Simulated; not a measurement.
C3H9AlS3 (`C[S][Al]([S]C)[S]C`). Charge 0, multiplicity 1.

Cartesian coordinates in Å:
```
C 0.431 -0.388 3.030
S -0.947 -0.617 1.856
Al 0.000 -0.001 0.000
S 2.074 0.648 0.001
C 2.310 1.029 -1.768
S -1.127 -0.033 -1.858
C -2.742 -0.640 -1.263
H 0.756 0.651 3.060
H 0.054 -0.669 4.013
H 1.274 -1.030 2.778
H 3.339 1.371 -1.878
H 2.163 0.143 -2.384
H 1.637 1.820 -2.094
H -3.395 -0.692 -2.133
H -3.176 0.043 -0.535
H -2.652 -1.634 -0.827
```

Give the diagnostics of a CCSD(T)/def2-TZVPP run (frozen core). (An estimate is asked.)

The calculation gave: T1 = 0.0109, largest single amplitude 0.027, largest double 0.022, (T) share of the correlation energy 4.4 %, 9 CCSD cycles. The RHF solution is stable towards an unrestricted one. T1 lies under the customary mark of 0.02 for closed shells.
